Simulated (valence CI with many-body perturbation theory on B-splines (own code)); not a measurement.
## E1 transitions of Sg¹⁰⁰⁺

Level of theory: valence CI with perturbative core correlation (CI+MBPT): four valence electrons over a frozen Dirac-Fock core [He], a basis of 11 s, 11 p, 10 d, 8 f, 5 g, 2 h functions for each j, with the one-electron correlation potential Σ1, the two-electron term Σ2, the three-electron term Σ3, Breit, model QED; selected CI, second order for the rest, scaled by the run's own slope (own B-spline code, finite nucleus).

No measured spectrum was set against this ion. As an estimate, large intervals hold to a few tenths of a per cent, small ones and those within an open d or f shell to about a per cent. Among the levels kept, up to 1400 cm⁻¹ of a level comes from second order outside the variational space, and about a tenth of that is noise between levels of different J, which matters for small intervals.

Lines 1 to 50 of 600 in falling wavelength, among levels below 2814.7 Ry, chosen from the strongest by gf and those to the six lowest levels. Wavelengths and rates use the calculated energies. Electric multipoles are in the length gauge, E1 and E2 with the static RPA response of the core. Weak lines are less certain than strong ones. Lines between different terms over intervals too small for the method are left out, as are lines whose strength nearly cancels. The highest levels of a list are the least certain.

Levels are named by their leading jj configuration (3d3/2^4 stands for four electrons in 3d with j = 3/2), which in mixed levels can hold well under half, so a name can repeat and another be missing. Letters in brackets count levels of one name in rising energy.

```tsv
λ vac (Å)	Upper	Lower	A (s⁻¹)	S (a.u.)
109.0	(2s 2p1/2^2 4f7/2) J=3	(2s 2p1/2^2 4d5/2) J=2	1.54e+10	6.88e-02
103.2	(2s 2p1/2^2 4f7/2) J=4	(2s 2p1/2^2 4d5/2) J=3	1.91e+10	9.30e-02
102.8	(2s^2 2p1/2 4f7/2) J=4	(2s^2 2p1/2 4d5/2) J=3	1.92e+10	9.28e-02
102.1	(2s^2 2p1/2 4f7/2) J=3	(2s^2 2p1/2 4d5/2) J=2	1.87e+10	6.87e-02
80.08	(2s 2p1/2 2p3/2 3p1/2) J=3	(2s 2p1/2 2p3/2 3s) J=3	5.85e+09	1.04e-02
51.88	(2s^2 2p1/2 4f5/2) J=2	(2s^2 2p1/2 4d3/2) J=1	1.24e+11	4.27e-02
51.17	(2s 2p1/2^2 4f5/2) J=3	(2s 2p1/2^2 4d3/2) J=2	1.44e+11	6.68e-02
50.50	(2s 2p1/2^2 4f5/2) J=2	(2s 2p1/2^2 4d3/2) J=1	1.35e+11	4.30e-02
49.78	(2s^2 2p1/2 4f5/2) J=3	(2s^2 2p1/2 4d3/2) J=2	1.57e+11	6.68e-02
49.08	(2s 2p1/2 2p3/2 3p1/2) J=2 [b]	(2s 2p1/2 2p3/2 3s) J=3	3.57e+10	1.04e-02
46.66	(2s 2p1/2^2 4d5/2) J=3	(2s 2p1/2^2 4p3/2) J=2	3.21e+11	1.12e-01
46.01	(2s^2 2p1/2 4d5/2) J=2	(2s^2 2p1/2 4p3/2) J=2	3.27e+10	7.85e-03
45.92	(2s^2 2p1/2 4d5/2) J=3	(2s^2 2p1/2 4p3/2) J=2	3.33e+11	1.11e-01
45.86	(2s 2p1/2^2 4d5/2) J=2	(2s 2p1/2^2 4p3/2) J=1	3.05e+11	7.25e-02
45.74	(2s^2 2p1/2 4d5/2) J=2	(2s^2 2p1/2 4p3/2) J=1	3.01e+11	7.11e-02
45.14	(2s 2p1/2^2 4d5/2) J=2	(2s 2p1/2^2 4p3/2) J=2	3.31e+10	7.51e-03
30.06	(2s 2p1/2 2p3/2^2) J=2 [a]	(2s^2 2p3/2^2) J=2	5.36e+09	3.59e-04
27.36	(2s 2p1/2 2p3/2^2) J=3	(2s^2 2p3/2^2) J=2	2.33e+10	1.65e-03
24.50	(2s 2p1/2^2 3d5/2) J=3	(2s^2 2p1/2 3d5/2) J=2	6.97e+10	3.54e-03
23.21	(2s 2p1/2^2 2p3/2) J=2	(2s^2 2p1/2 2p3/2) J=2	3.38e+10	1.04e-03
22.71	(2s 2p1/2^2 2p3/2) J=2	(2s^2 2p1/2 2p3/2) J=1	3.74e+10	1.08e-03
20.28	(2s 2p1/2 2p3/2 3d5/2) J=2 [a]	(2s 2p1/2 2p3/2 3p3/2) J=2 [b]	1.40e+11	2.89e-03
20.21	(2s 2p1/2 2p3/2 3d5/2) J=3 [a]	(2s 2p1/2 2p3/2 3p3/2) J=2 [b]	1.48e+11	4.21e-03
20.01	(2s^2 2p3/2 3d5/2) J=1	(2s^2 2p3/2 3p3/2) J=0	4.89e+11	5.80e-03
19.99	(2s^2 2p3/2 3d5/2) J=2	(2s^2 2p3/2 3p3/2) J=2	3.47e+11	6.85e-03
19.82	(2s 2p1/2 2p3/2^2) J=2 [b]	(2s^2 2p3/2^2) J=2	4.17e+10	8.01e-04
19.78	(2s 2p1/2 2p3/2^2) J=1 [a]	(2s^2 2p3/2^2) J=2	5.82e+10	6.67e-04
19.68	(2s 2p1/2 2p3/2 3d5/2) J=1 [c]	(2s 2p1/2 2p3/2 3p3/2) J=1 [d]	3.35e+11	3.78e-03
19.56	(2s 2p1/2 2p3/2 3d5/2) J=2 [b]	(2s 2p1/2 2p3/2 3p3/2) J=1 [b]	2.44e+11	4.51e-03
19.55	(2s 2p1/2 2p3/2 3d5/2) J=4 [b]	(2s 2p1/2 2p3/2 3p3/2) J=3 [b]	7.54e+11	2.50e-02
19.53	(2s 2p1/2^2 3d5/2) J=3	(2s 2p1/2^2 3p3/2) J=2	9.33e+11	2.40e-02
19.47	(2s 2p1/2 2p3/2 3d5/2) J=2 [d]	(2s 2p1/2 2p3/2 3p3/2) J=1 [d]	5.61e+11	1.02e-02
19.47	(2s 2p1/2 2p3/2 3d5/2) J=2 [c]	(2s 2p1/2 2p3/2 3p3/2) J=1 [c]	7.12e+11	1.30e-02
19.46	(2s 2p1/2 2p3/2 3d5/2) J=2 [a]	(2s 2p1/2 2p3/2 3p3/2) J=2 [a]	1.76e+11	3.19e-03
19.45	(2s 2p1/2 2p3/2 3d5/2) J=3 [b]	(2s 2p1/2 2p3/2 3p3/2) J=3 [b]	4.01e+11	1.02e-02
19.40	(2s 2p1/2 2p3/2 3d5/2) J=3 [a]	(2s 2p1/2 2p3/2 3p3/2) J=2 [a]	5.29e+11	1.33e-02
19.38	(2s 2p1/2 2p3/2 3d5/2) J=4 [a]	(2s 2p1/2 2p3/2 3p3/2) J=3 [a]	1.02e+12	3.29e-02
19.38	(2s 2p1/2 2p3/2 3d5/2) J=3 [d]	(2s 2p1/2 2p3/2 3p3/2) J=2 [d]	8.40e+11	2.11e-02
19.34	(2s^2 2p3/2 3d5/2) J=3	(2s^2 2p3/2 3p3/2) J=2	8.56e+11	2.14e-02
19.29	(2s 2p1/2 2p3/2 3d5/2) J=5	(2s 2p1/2 2p3/2 3p3/2) J=4	1.01e+12	3.93e-02
19.28	(2s 2p1/2^2 3d5/2) J=2	(2s 2p1/2^2 3p3/2) J=1	9.58e+11	1.70e-02
19.28	(2s 2p1/2 2p3/2 3d5/2) J=2 [d]	(2s 2p1/2 2p3/2 3p3/2) J=1 [c]	1.55e+11	2.75e-03
19.27	(2s^2 2p1/2 3d5/2) J=2	(2s^2 2p1/2 3p3/2) J=1	9.91e+11	1.75e-02
19.25	(2s 2p1/2 2p3/2 3d5/2) J=1 [c]	(2s 2p1/2 2p3/2 3p3/2) J=0 [b]	4.95e+11	5.23e-03
19.20	(2s^2 2p1/2 3d5/2) J=3	(2s^2 2p1/2 3p3/2) J=2	1.05e+12	2.57e-02
19.18	(2s 2p1/2 2p3/2 3d5/2) J=3 [c]	(2s 2p1/2 2p3/2 3p3/2) J=2 [c]	1.04e+12	2.53e-02
19.15	(2s 2p1/2 2p3/2 3d5/2) J=4 [c]	(2s 2p1/2 2p3/2 3p3/2) J=3 [c]	1.04e+12	3.25e-02
19.12	(2s 2p1/2 2p3/2 3d5/2) J=1 [a]	(2s 2p1/2 2p3/2 3p3/2) J=0 [a]	4.60e+11	4.76e-03
19.06	(2s 2p1/2 2p3/2 3d5/2) J=2 [d]	(2s 2p1/2 2p3/2 3p3/2) J=2 [d]	1.69e+11	2.90e-03
19.01	(2s^2 2p3/2 3d5/2) J=4	(2s^2 2p3/2 3p3/2) J=3	1.11e+12	3.38e-02
```

The run behind this needed 2.3 min of wall time on one thread of Intel Xeon Platinum 8259CL (Skylake/Cascade Lake). The host was shared, so the time is rough.
